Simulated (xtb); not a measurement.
H2ISi, charge +1, singlet, at a GFN2-xTB geometry of the parent state (a state made from the parent by changing its charge).

xtb was given this input:
```
$ xtb mol.xyz --gfn 2 --chrg 1 --uhf 0 --json

# file mol.xyz
4

Si    -1.84359992     0.03632497     0.38543371
I      0.57775042    -0.01202724    -0.09551073
H     -2.37465293     1.28448625    -0.13593458
H     -2.43572063    -1.15559223    -0.19806885
```

Task: Give the total energy at the level GFN2-xTB (xtb).

Result: -6.104833 Ha

Task: Give the HOMO-LUMO gap at the level GFN2-xTB.

Result: 2.00 eV

Task: Give the partial charges in atom order at the level GFN2-xTB.

Result: Si1 0.62, I2 0.14, H3 0.12, H4 0.12
